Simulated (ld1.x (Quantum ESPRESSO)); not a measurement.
Configuration tests for Au (TM semilocal)

```json
{
 "Element": "gold",
 "Generator": "ld1.x (Quantum ESPRESSO) 7.5",
 "Type": "norm-conserving Troullier–Martins (semilocal form)",
 "Functional": "PBEsol",
 "Relativity": "scalar-relativistic",
 "Frozen core": "[Xe] 4f14",
 "Valence charge": "11",
 "Reference configuration": "5d10 6s0 6p0 (charge +1)",
 "Partial waves": "6s (bound, empty): rc 1.60 bohr; 5d (bound): rc 1.90 bohr; 6p (bound, empty): rc 2.98 bohr",
 "Local potential": "the p channel",
 "Core correction": "Bessel-smoothed model core inside 1.25 bohr"
}
```

Energies are relative to the spin-unpolarised reference configuration 5d10 6s0 6p0; without spin polarisation the order of configurations can differ from experiment.

| valence configuration | charge | ΔE all-electron (eV) | error AE − PS (meV) |
| --- | --- | --- | --- |
| 5d10 6s1 6p0 | 0 | -9.439 | -0.7 |
| 5d9 6s0 6p0 | +2 | 21.238 | -35 |
| 5d8 6s0 6p0 | +3 | 55.145 | -197 |
| 5d10 6s0 6p1 | 0 | -4.099 | -1.6 |
| 5d9 6s2 6p0 | 0 | -7.766 | -44 |
| 5d9 6s1 6p0 | +1 | 2.716 | -21 |
| 5d10 6s0.5 6p0 | +0.5 | -5.648 | +0.6 |

Levels in the configuration 5d9 6s2 6p0:

| level | all-electron (eV) | pseudo (eV) |
| --- | --- | --- |
| 5d | -8.972 | -9.008 |
| 6s | -6.711 | -6.682 |

Time and hardware: the calculation behind this took 3.5 s of wall time on one thread (processor not recorded).
